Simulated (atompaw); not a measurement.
**Cutoff test, berkelium, PAW (atompaw)**

atompaw 4.2.0.5 input, output lines left out:

```
Bk 97
LDA-PW scalarrelativistic loggrid 2001 logderivrange -4 5 226
7 7 6 5 0 0
7 0 0
7 1 0
6 2 0
5 3 8
0 0 0
c
c
c
c
c
c
v
c
c
c
c
c
v
c
c
c
v
c
v
3
2.80 2.15 2.50 2.70
y
-0.75
n
y
-0.5
n
y
-1.05
n
y
1.55
n
custom rrkj vanderbiltortho besselshape
4 0 troulliermartins
2.80
2.80
2.80
2.75
2.30
2.80
2.80
2.80
```

The pseudo-atom Hamiltonian at the reference potential is diagonalised in spherical Bessel functions j_l(qr) that vanish at 20 bohr, with q² up to the cutoff. All-electron valence levels (Ry): 7s -1.7432, 7p -1.2216, 6d -1.7267, 5f -2.3560.

Q: How do the lowest levels (Ry) of each channel move with the cutoff, and are there ghosts?

A:

```
cutoff (Ry)     s #1     s #2     p #1     p #2     d #1     f #1  Σ f·Δε (mRy)
          8  -8.1261  -1.7427  -3.7446  -1.2211  -1.4133  -1.4724        7068.6
         10  -8.9034  -1.7431  -3.7795  -1.2214  -1.6428  -2.0668        2313.6
         12  -9.3554  -1.7432  -3.8247  -1.2214  -1.7057  -2.3089         377.1
         15  -9.5815  -1.7432  -3.9234  -1.2216  -1.7216  -2.3544          13.1
         21  -9.7238  -1.7433  -4.0432  -1.2216  -1.7265  -2.3558           2.0
         25  -9.7288  -1.7433  -4.0735  -1.2216  -1.7266  -2.3559           0.6
         30  -9.7294  -1.7433  -4.0787  -1.2216  -1.7266  -2.3560           0.2
         35  -9.7297  -1.7433  -4.0796  -1.2216  -1.7267  -2.3560           0.2
        400  -9.7310  -1.7433  -4.0805  -1.2217  -1.7267  -2.3560           0.0
```

Result: ghost states, extra bound levels that the all-electron valence spectrum of the same l lacks: s at -132.4 eV, p at -55.5 eV (a true bound ghost makes a file unfit for plane-wave use); 10 mRy is reached at 18 Ry and 1 mRy at 25 Ry.

Time and hardware: the atompaw run behind this took 13 s of wall time on one thread (processor not recorded).
